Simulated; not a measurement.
The numbers below are computed, except where a source is named.
Charge is removed step by step from the 6p3/2 level of neutral astatine, starting from [Hg] 6p(1/2: 2, 3/2: 3). Level of theory: Dirac Kohn-Sham, PBE, spin-unpolarised, spherical densities, finite nucleus; Fermi nuclear charge, rms radius 5.5391 fm (a radial shooting solver on a logarithmic mesh with Libxc functionals).

| removed (e) | E - E(0) (eV) | eigenvalue (eV) | E minus straight line (eV) |
|---|---|---|---|
| 0 | 0.000 | -5.773 | 0.000 |
| 0.125 | 0.777 | -6.660 | -0.406 |
| 0.25 | 1.666 | -7.564 | -0.699 |
| 0.375 | 2.669 | -8.485 | -0.879 |
| 0.5 | 3.788 | -9.420 | -0.942 |
| 0.625 | 5.024 | -10.371 | -0.888 |
| 0.75 | 6.381 | -11.335 | -0.714 |
| 0.875 | 7.859 | -12.313 | -0.418 |
| 1 | 9.460 | -13.303 | 0.000 |

Removing the whole electron costs 9.460 eV by Delta-SCF, against 5.773 eV from minus the eigenvalue at the starting occupation. Slater's transition state (half an electron removed) gives 9.420 eV. Integrating minus the eigenvalue over the occupation (Janak's theorem) gives 9.460 eV. The mean slope of the eigenvalue, de/dn, is 7.53 eV per electron. Ionisation energy of At in the NIST Atomic Spectra Database: 9.318 eV (measured).

Beside tabulated values, note that spin-unpolarised runs miss the spin-polarisation part of the exchange energy of open shells.

Timing: 9 timed runs behind this took 0.22 s of wall time each, on one thread (processor not recorded).
